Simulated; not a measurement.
Cost and result up the ladder for W(NH)2(OMe)2 (C2H8N2O2W) (15 atoms). Total charge 0; singlet. Geometry: r2SCAN-D4/def2-SVP.

```xyz
15

C     1.6760    2.2448   -1.1685
C    -2.6234   -1.4135    0.5673
N     0.7376   -0.0650    1.7956
N     0.9933   -1.4592   -0.7029
O     0.5732    1.4895   -0.7491
O    -1.6962   -0.4633    0.1194
W     0.1686   -0.1385    0.1273
H     1.2793   -0.3196    2.6163
H     1.6293   -2.2452   -0.8029
H     2.3319    1.6546   -1.8334
H     2.2678    2.5940   -0.3033
H     1.3153    3.1262   -1.7238
H    -2.4337   -2.3995    0.1064
H    -3.6370   -1.0844    0.2854
H    -2.5820   -1.5208    1.6662
```

The program on 4 threads of Arm Neoverse V1 on a shared host. Times are rough, and most runs start from the orbitals of an earlier one. ωB97M-V/def2-TZVP serves as the yardstick here, not as an exact answer. Differences are given only for rows in sets of like size (and for xTB, whose basis is part of the method), since another set adds its own error. Binding counts from free atoms at the same level (C triplet, N quartet, O triplet, W quintet, H doublet; other spins of the atoms weren't run), without zero-point energy or a counterpoise term.

In the def2 sets W takes a core potential; there is no spin–orbit coupling. B3LYP takes the VWN-RPA correlation. Correlated methods freeze 6 core orbitals; core or outer-core shells of W are correlated, in sets that lack core-valence functions. The rows differ in basis, and correlated rows in double-zeta sets carry the largest basis error. No other spin state of charge 0 was run. Another isomer (singlet) lies 0.80 eV lower at PBE0-D4/def2-TZVP; other spin states weren't run for this one.

Correlated methods converge slowly with the basis, most of all in double-zeta sets.

```json
{"level": "B3LYP-D4/def2-TZVP", "functions": "274", "wall time": "5.5 s"}
{"level": "MP2/def2-TZVP", "functions": "274", "wall time": "6 s"}
{"level": "CAM-B3LYP-D4/def2-TZVP", "functions": "274", "wall time": "6.5 s"}
{"level": "ωB97M-V/def2-TZVP", "functions": "274", "wall time": "17 s"}
{"level": "CCSD(T)/def2-SVP", "functions": "156", "wall time": "84 s"}
```

(1) Estimate what each level gives for the binding energy per atom (eV).

## Answers

(1) 
```csv
level,binding energy per atom (eV),difference from ωB97M-V/def2-TZVP (eV),remarks
B3LYP-D4/def2-TZVP,4.17,0.04,–
MP2/def2-TZVP,4.17,0.04,test for broken spin undecided
CAM-B3LYP-D4/def2-TZVP,4.17,0.05,–
ωB97M-V/def2-TZVP,4.13,0.00,–
CCSD(T)/def2-SVP,3.92,–,test for broken spin undecided
```
